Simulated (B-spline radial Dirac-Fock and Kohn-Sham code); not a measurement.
# Cross section and asymmetry of the 6s subshell of Es⁵⁺

System: the Es⁵⁺ ion in the configuration [Rn] 5f8. The computed 6s threshold is 129.7 eV; without correlation, outer thresholds are uncertain by 1 to 2 eV. With an open shell the threshold is an average over the terms of the final ion.

These are calculated numbers from an atomic code on a B-spline grid; the model is a relativistic central-field model (Hartree-Slater potential of the initial state, Latter tail, multipole expansion of the photon field, Dirac-Fock thresholds). Interchannel coupling and autoionising resonances are not included, so magnitudes near threshold are approximate.

```
kinetic energy (eV)  σ (Mb)      β
                1.5  0.0818  -0.80
                1.9  0.0814  -0.80
                2.3  0.0809  -0.79
                2.9  0.0802  -0.79
                3.7  0.0794  -0.79
                4.6  0.0783  -0.78
                5.7  0.0771  -0.77
                7.2  0.0755  -0.76
                9.0  0.0735  -0.75
               11.2  0.0708  -0.74
               14.0  0.0676  -0.74
               17.5  0.0652  -0.74
               21.9  0.0632  -0.68
               27.4  0.0594  -0.64
               34.2  0.0559  -0.56
               42.8  0.0517  -0.49
               53.5  0.0473  -0.39
               66.9  0.0427  -0.28
               83.7  0.0381  -0.15
              104.7  0.0335  -0.01
              130.9  0.0292   0.14
              163.6  0.0252   0.30
              204.6  0.0216   0.47
              255.8  0.0182   0.63
              319.9  0.0149   0.77
              400.0  0.0120   0.89
```

The cross section shows no minimum in this range. It is largest at the lowest energy, 0.0818 Mb. β ranges from -0.80 (at 1.5 eV) to 0.89.

Run: 15 s of CPU time on 1 thread of Intel(R) Xeon(R) Platinum 8488C (shared host), peak memory 0.45 GiB.
